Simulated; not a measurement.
Cost and result for the atomization energy of CH5BOSSi, SMILES `O=CSB[SiH3]` (10 atoms, 9 bonds).

```xyz
10

O     0.595    0.074    3.252
C     0.358    0.008    2.090
S    -0.617   -1.330    1.380
B    -0.675   -0.964   -0.347
Si    0.101    0.538   -1.440
H     0.701    0.741    1.339
H    -1.301   -1.784   -0.951
H    -1.030    1.216   -2.131
H     0.981   -0.073   -2.474
H     0.888    1.574   -0.719
```

Total charge 0; spin multiplicity 1. The geometry is a stationary point of PBE0-D4/def2-TZVP. It is one conformer, not always the lowest. Program: an electronic-structure code. All runs use 4 threads of an AMD EPYC 9R45 on a shared host. Times are those of one run each, without the atoms' runs, and a repeat can differ threefold. Electronic energies, without spin–orbit coupling; frozen cores. CCSD(T)/CBS adds CCSD(T) − MP2 in def2-TZVPP to the MP2 limit, and its time is that of the two runs behind it. T1 = 0.017. B3LYP takes the VWN-RPA correlation (the form of Gaussian; ORCA's B3LYP/G).

CCSD(T)/CBS is a level of theory with its own doubt, some kJ/mol a heavy atom from the limit and from the frozen cores, so smaller differences don't rank the functionals.

| level | functions | wall time |
| --- | --- | --- |
| PBE-D4/def2-TZVPP (with forces) | 247 | 1.3 s |
| PBE0-D4/def2-TZVPP | 247 | 1.6 s |
| r2SCAN-D4/def2-TZVPP (with forces) | 247 | 2.1 s |
| B3LYP-D4/def2-TZVPP (with forces) | 247 | 2.3 s |
| B2PLYP/def2-TZVPP | 247 | 2.6 s |
| ωB97X-V/def2-TZVPP | 247 | 3.5 s |
| ωB97M-V/def2-TZVPP (with forces) | 247 | 4.7 s |
| MP2/def2-QZVPP | 461 | 9.5 s |
| CCSD(T)/def2-TZVPP | 247 | 41 s |
| CCSD(T)/CBS(def2) | – | 50 s |

What atomization energy does each give, and how far from CCSD(T)/CBS? (An estimate is asked.)

Computed: 
```tsv
level	atomization (kcal/mol)	difference from CCSD(T)/CBS	per bond
PBE-D4/def2-TZVPP (with forces)	866.3	25.5	2.8
PBE0-D4/def2-TZVPP	846.7	5.9	0.6
r2SCAN-D4/def2-TZVPP (with forces)	852.2	11.4	1.3
B3LYP-D4/def2-TZVPP (with forces)	844.8	4.0	0.4
B2PLYP/def2-TZVPP	834.1	-6.7	-0.7
ωB97X-V/def2-TZVPP	848.5	7.7	0.9
ωB97M-V/def2-TZVPP (with forces)	847.1	6.3	0.7
MP2/def2-QZVPP	846.8	6.0	0.7
CCSD(T)/def2-TZVPP	818.1	-22.7	-2.5
CCSD(T)/CBS(def2)	840.8	0.0	0.0
```

From PBE to PBE0 (25 % exact exchange), in def2-TZVPP and without D4, the atomization energy moves by −18.8 kcal/mol: exact exchange takes away binding that semilocal exchange gives to molecules. In def2-TZVPP, CCSD(T) changes the Hartree–Fock value by +211.6 kcal/mol (the triples alone add +16.0 kcal/mol) and MP2 changes it by +226.9 kcal/mol; breaking electron pairs costs correlation energy, which Hartree–Fock lacks. The D4 term adds +8.9 kcal/mol with B3LYP and +4.7 kcal/mol with PBE0; it sums over pairs of atoms, weighted by their polarisabilities, and B3LYP, whose exchange is more repulsive, gets the larger term.
